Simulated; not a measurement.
Reaction (cleavage of the Si–Al bond): `C#C[SiH2][AlH][SiH3]` + `CO[Si](O)(O)O` → `CO[Si](O)(O)O[SiH3]` + `C#C[SiH2][AlH2]`

Computed with an electronic-structure code on PBE0-D4/def2-TZVP structures; ΔE is electronic, products minus reactants. CCSD(T)/CBS is the MP2 limit (def2-TZVPP, def2-QZVPP) plus CCSD(T) − MP2 in def2-TZVPP, frozen cores. Functionals use def2-TZVPP. B3LYP here is the variant with VWN-RPA as its local correlation; programs differ in this. One conformer a species, not always the lowest.

`C#C[SiH2][AlH][SiH3]`:

Cartesian coordinates in Å:
```
C -0.998 1.589 0.547
C -0.025 1.291 1.247
Si 1.173 0.013 1.818
Al -0.659 -0.668 0.315
Si 0.013 -0.825 -2.028
H -1.768 2.160 0.072
H 1.112 -0.080 3.296
H 2.528 0.398 1.356
H -1.905 -1.319 1.048
H -1.059 -0.388 -2.970
H 1.199 0.044 -2.284
H 0.389 -2.215 -2.417
```

`CO[Si](O)(O)O`:

Z-matrix (Å, degrees):
```
C
O 1 1.410
H 1 1.095 2 111.5
H 1 1.095 2 111.5 3 -121.2
H 1 1.091 2 108.1 3 119.4
Si 2 1.626 1 123.6 3 60.3
O 6 1.632 2 113.0 1 -57.9
O 6 1.632 2 102.4 1 179.8
O 6 1.632 2 113.1 1 57.5
H 7 0.958 6 116.3 2 -59.2
H 8 0.958 6 116.2 2 179.7
H 9 0.958 6 116.3 2 60.0
```

`CO[Si](O)(O)O[SiH3]`:

```xyz
15

C     0.020    1.496   -1.834
O    -0.988    1.142   -0.912
Si   -0.727    0.286    0.446
O     0.129    1.075    1.588
O    -2.193   -0.064    1.061
O     0.154   -1.020    0.071
Si    1.252   -2.065    0.695
H     0.757    2.164   -1.379
H    -0.452    2.014   -2.670
H     0.536    0.609   -2.216
H    -0.337    1.732    2.106
H    -2.903   -0.197    0.432
H     1.215   -3.302   -0.124
H     0.925   -2.396    2.106
H     2.612   -1.473    0.629
```

`C#C[SiH2][AlH2]`:

```xyz
9

C     1.167   -1.630   -1.401
C     0.856   -0.540   -0.983
Si    0.283    1.035   -0.241
Al   -1.303    0.235    1.456
H     1.455   -2.582   -1.786
H    -0.315    1.866   -1.322
H     1.470    1.756    0.293
H    -0.791   -0.133    2.913
H    -2.824   -0.007    1.072
```

```json
{"level": "B3LYP-D4", "ΔE (kcal/mol)": "-22.3"}
{"level": "ωB97M-V", "ΔE (kcal/mol)": "-20.1"}
{"level": "B3LYP", "ΔE (kcal/mol)": "-23.1"}
{"level": "SCS-MP2/def2-TZVPP", "ΔE (kcal/mol)": "-25.2"}
{"level": "CCSD(T)/def2-TZVPP", "ΔE (kcal/mol)": "-20.6"}
{"level": "HF/def2-QZVPP", "ΔE (kcal/mol)": "-37.7"}
{"level": "HF/CBS(def2)", "ΔE (kcal/mol)": "-37.8"}
{"level": "CCSD/CBS(def2)", "ΔE (kcal/mol)": "-23.7"}
```

What does CCSD(T)/CBS give? (An estimate is asked.)

The calculation gave: -20.8 kcal/mol. The listed levels differ from it by -1.5, 0.7, -2.3, -4.4, 0.2, -16.9, -17.0, -2.9 kcal/mol.

Largest T1 diagnostic among the species: 0.015.

From PBE to PBE0 (25 % exact exchange), in def2-TZVPP and without D4, ΔE moves by −3.2 kcal/mol. The D4 term adds +0.8 kcal/mol with B3LYP and +0.4 kcal/mol with PBE0; it sums over pairs of atoms, weighted by their polarisabilities, and B3LYP, whose exchange is more repulsive, gets the larger term. In def2-TZVPP, CCSD(T) changes the Hartree–Fock value by +16.4 kcal/mol (the triples alone add +3.0 kcal/mol) and MP2 changes it by +15.6 kcal/mol.

CCSD(T)/CBS has its own doubt, a few kJ/mol and more with outer-core shells, so smaller differences from it don't rank the levels.

Wall times of runs on species here (9 to 15 atoms): PBE0-D4/def2-TZVPP single point (4 runs), 2.5 to 6.5 s each on 2 to 4 threads, plus one NVIDIA H100 GPU for one of the runs; B3LYP-D4/def2-TZVPP single point (4 runs), 3.4 to 10 s each on 2 to 4 threads, plus one NVIDIA H100 GPU for one of the runs; B97M-V/def2-TZVPP single point (3 runs), 4.8 to 23 s each on 2 to 4 threads; MP2/def2-QZVPP single point (4 runs), 4.8 to 40 s each on 2 to 4 threads, plus one NVIDIA H100 GPU for one of the runs; PBE0-D4/def2-TZVP relaxation (4 runs), 25 s to 3.1 min each on 2 to 4 threads, plus one NVIDIA H100 GPU for one of the runs; PBE0-D4/def2-TZVP vibrational analysis (3 runs), 2 to 4.1 min each on 2 to 4 threads. They ran on various AMD EPYC and Arm Neoverse processors (where recorded). Some hosts and some GPUs were shared with other jobs. The program was a development build.
